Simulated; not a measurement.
The numbers below are computed, except where a source is named.
Species: neutral protactinium. Configuration: [Rn] 5f2.5 7s0.5 7p2 (fractional occupations, a model configuration).

Code: a radial shooting solver on a logarithmic mesh with Libxc functionals. Model: scalar-relativistic Kohn-Sham, LDA (Slater exchange, Perdew-Wang correlation), spin-polarised, spherical densities, point nucleus; open shells are filled with parallel spins first (spin-orbit coupling, left out, can overturn this in heavy ions).

Energy parts (eV):
part                       energy
total                  -739934.76
kinetic                 867142.15
electron-nucleus      -1870848.73
Hartree                 275994.98
exchange-correlation    -12223.16

Orbitals (lengths in bohr, moments of r in powers of bohr; <r^-3> diverges for s and p1/2):
orbital,occ.,eigenvalue (eV),<r^-3>,<1/r>,<r^2>
1s up,1,-112971.4,-,120.6,0.0002697
1s down,1,-112971.3,-,120.6,0.0002697
2s up,1,-21036.07,-,28.39,0.004037
2s down,1,-21036.06,-,28.39,0.004037
2p up,3,-17537.52,45350,23.81,0.003593
2p down,3,-17537.51,45350,23.81,0.003593
3s up,1,-5290.717,-,10.47,0.02587
3s down,1,-5290.537,-,10.47,0.02587
3p up,3,-4317.418,10950,9.177,0.02765
3p down,3,-4317.232,10950,9.178,0.02765
3d up,5,-3460.200,1229,8.529,0.02300
3d down,5,-3460.052,1229,8.529,0.02300
4s up,1,-1337.633,-,4.564,0.1199
4s down,1,-1337.490,-,4.564,0.1199
4p up,3,-1019.668,2863,4.021,0.1398
4p down,3,-1019.536,2863,4.021,0.1398
4d up,5,-695.5485,291.9,3.632,0.1528
4d down,5,-695.4048,291.9,3.632,0.1528
4f up,7,-349.9657,64.75,3.287,0.1540
4f down,7,-349.7664,64.75,3.287,0.1539
5s up,1,-295.7997,-,2.049,0.5196
5s down,1,-295.1439,-,2.051,0.5187
5p up,3,-198.0761,667.9,1.766,0.6633
5p down,3,-197.2182,670.4,1.769,0.6616
5d up,5,-94.5751,54.58,1.454,0.9397
5d down,5,-93.4739,54.90,1.457,0.9364
6s up,1,-48.1194,-,0.8703,2.551
6s down,1,-46.7918,-,0.8681,2.562
6p up,3,-24.8972,106.4,0.6917,3.919
6p down,3,-23.7257,105.1,0.6890,3.935
7s up,0.5,-6.1869,-,0.3185,17.38
7s down,0,-4.9401,-,0.3184,17.80
5f up,2.5,-4.5562,4.509,0.8430,3.363
5f down,0,-3.2823,4.497,0.8406,3.404
7p up,2,-2.6516,9.975,0.2288,32.84
7p down,0,-1.5751,8.053,0.2098,40.49

The highest occupied level is 7p up at -2.652 eV. The configuration is held as typed, so some empty levels lie below it. The density falls to 0.001 e/bohr^3 at r = 5.89 bohr. Summed over all electrons, <r^2> = 131.1 bohr^2, which gives a Langevin (diamagnetic) susceptibility term of -104 x 10^-6 cm^3/mol. Spin moment in Bohr magnetons: 5.

Timing: the calculation behind this needed 0.29 s of wall time on one thread (processor not recorded).
